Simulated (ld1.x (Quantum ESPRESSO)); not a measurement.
# LDA (PZ) RRKJ dataset for Ir, fully relativistic all-electron reference.

* Element: Ir (Z = 77)
* Generator: ld1.x (Quantum ESPRESSO) 7.5
* Type: norm-conserving RRKJ (Kleinman–Bylander form)
* Functional: LDA (PZ)
* Relativity: fully relativistic
* Frozen core: [Xe] 4f14
* Valence charge: 9
* Reference configuration: 5d7 6s2 6p0
* Partial waves: 6s (bound): rc 1.05 bohr; 6p (bound, empty): rc 2.80 bohr; 5d (bound): rc 2.30 bohr
* Local potential: all-electron potential smoothed inside 0.90 bohr (lloc = -1)
* Core correction: none

Open shells are filled in proportion to 2j + 1 (rel_dist='average').

All-electron outer shells of the reference configuration (LDA (PZ), scalar-relativistic, ld1.x):

```csv
shell,level (eV),outermost node (bohr),outermost maximum (bohr)
4f,-62.55,–,0.39
5p,-54.92,0.54,1.01
5d,-7.36,0.59,1.31
6s,-6.59,1.17,2.38
6p,-1.35,1.39,3.43
```

Question: Is a potential produced?

Answer: No. ld1.x (Quantum ESPRESSO) 7.5 stopped with "compute_chi: n is too large": the Bessel-function wave could not be built (negative determinant in compute_phi), and the routine for χ then failed on it. The 6s radius of 1.05 bohr lies inside the outermost node of the all-electron wave at 1.17 bohr.

The run behind this lasted 0.14 s of wall time on one thread (processor not recorded).
